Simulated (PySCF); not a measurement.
Rows and methods have been separated. Pair them.

Species: cis-Ti(NHMe2)2F4, C4H14F4N2Ti (singlet state).
SMILES: `C[NH](C)->[Ti]([F])([F])([F])([F])<-[NH](C)C`

The closed-shell ground state was solved 3 times with PySCF (density fitting, gas phase), always in the pcSseg-1 (pcSseg-2 on Ti) basis (313 functions), with these functionals: B3LYP, PBE and PBE0. Isolated species at its PBE0-D3(BJ)/def2-SVP geometry, gas phase.

```csv
row,total energy (Eh),HOMO (eV),LUMO (eV),dipole (D)
P,-1519.5211,-8.11,-1.97,6.39
Q,-1518.5748,-8.35,-1.65,6.43
R,-1518.5513,-6.81,-2.56,6.15
```

Q: Which functional belongs to which row?

A: P = B3LYP, Q = PBE0, R = PBE. By rising HOMO–LUMO gap: PBE (GGA) 4.25 eV; B3LYP (global hybrid, 20 % exact exchange) 6.14 eV; PBE0 (global hybrid, 25 % exact exchange) 6.70 eV. Total energies of different functionals aren't bounds to one another; each is stationary for its own functional.

Time and hardware: 3 timed runs behind this (inputs of 25 atoms) took 40 to 57 s of wall time each, on 2 threads of AMD EPYC 9R45. The hosts were shared, so the times are rough.
